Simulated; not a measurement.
HAlCl, SMILES `[AlH-][Cl]` (charge -1, multiplicity 3).

Z-matrix (Å, degrees):
```
Al
H 1 1.6158
Cl 1 2.2534 2 113.50
```
Charge -1, spin multiplicity 3.

Q: Give the natural occupations of the active orbitals, the CASSCF energy and the corrected energy for frozen-core fic-MRCISD+Q@CASSCF(2e,2o)/aug-cc-pVTZ // B3LYP-D3(BJ)/def2-TZVPD.

A: 
```yaml
natural_occupations: 1.00, 1.00
CASSCF energy: -702.0706 Ha
corrected_energy: -702.3646 Ha
weight_of_the_reference: 0.898
```
